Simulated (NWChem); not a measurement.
|  | SMILES | formula | geometry optimised at |
|---|---|---|---|
| A | N[Se]Br | NH2SeBr | PBE0/def2-SVP |
| B | [NH2][Zn][Br] | ZnNH2Br | PBE0/def2-SVP |
| C | N[Te]Br | NH2TeBr | PBE0/def2-SVP |
| D | [NH2][Be][Br] | BeNH2Br | PBE0/def2-SVP |

Question: Rank by vertical ionisation energy (ΔSCF), lowest first, as NWChem gives it at CAM-B3LYP/def2-SVP; def2 core potentials past Kr. Flexible species stand in one conformer each, which need not be the lowest.

Answer: C (8.55 eV), A (9.00 eV), B (9.43 eV), D (9.96 eV)
